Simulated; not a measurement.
Reactions of BH$_{6}$NSeSi (`NB[SiH2][SeH]`).

Gas-phase electronic energies from the program, PBE0-D4/def2-TZVP geometries. CBS: MP2 limit from def2 TZ/QZ plus the TZ coupled-cluster correction, frozen cores. This one scheme is used for every species, atoms too. No spin–orbit coupling; open shells (•) take unrestricted orbitals. Spin–orbit coupling would lower the free atoms: a little for B, Si; clearly for Se. def2 core potentials past Kr. Bonds to Se, Sn are less sure, by a few kJ/mol each and by 10 to 20 or more in all where they break to atoms, as the def2 sets lack core-valence functions. Scalar relativity is left out up to krypton. One conformer a species, not always the lowest. Close contacts that the SMILES don't draw, and that count in the energies: S···B 2.17 Å in `BC=S`.

```csv
reaction,CCSD(T)/CBS(def2) (kJ/mol)
`NB[SiH2][SeH]` → B• + 6 H• + N• + Se• + Si•,3242
`NB[SiH2][SeH]` + `[SiH3][SnH2][SH]` → `[SH][SnH2][SeH]` + `NB[SiH2][SiH3]`,3
`NB[SiH2][SeH]` + NH₃ → `N[SiH2][SeH]` + `BN`,-66
`NB[SiH2][SeH]` + `OCF` → `NBOCF` + `[SiH3][SeH]`,-123
`NB[SiH2][SeH]` + H₂O → `O[SiH2][SeH]` + `BN`,-105
`NB[SiH2][SeH]` → `[SiH3]NB[SeH]`,-56
`NB[SiH2][SeH]` + `BC=S` → `S=C[SiH2][SeH]` + `BBN`,39
`NB[SiH2][SeH]` + `N=C(O)O` → `N=C(O)[SiH2][SeH]` + `NBO`,?
`NB[SiH2][SeH]` + `C[Se]P` → `P[Se][SiH2][SeH]` + `CBN`,?
`NB[SiH2][SeH]` + `CCN` → `CCNBN` + `[SiH3][SeH]`,?
```

Q: Fill in the missing values. (Estimate.)

A: Computed: `NB[SiH2][SeH]` + `N=C(O)O` → `N=C(O)[SiH2][SeH]` + `NBO`: -136.0 kJ/mol; `NB[SiH2][SeH]` + `C[Se]P` → `P[Se][SiH2][SeH]` + `CBN`: -127.5 kJ/mol; `NB[SiH2][SeH]` + `CCN` → `CCNBN` + `[SiH3][SeH]`: -106.5 kJ/mol.

Largest T1 diagnostic: 0.021, for `BC=S`.

Wall-clock times of runs on species here (3 to 14 atoms): PBE0-D4/def2-TZVP relaxation (24 runs), 0.8 s to 3.4 min each; PBE0-D4/def2-TZVP vibrational analysis (17 runs), 0.8 s to 7.7 min each. They ran on 2 to 4 threads of various AMD EPYC, Arm Neoverse and Intel Xeon processors (where recorded). Some hosts were shared, so the times are rough. The program was a development build.
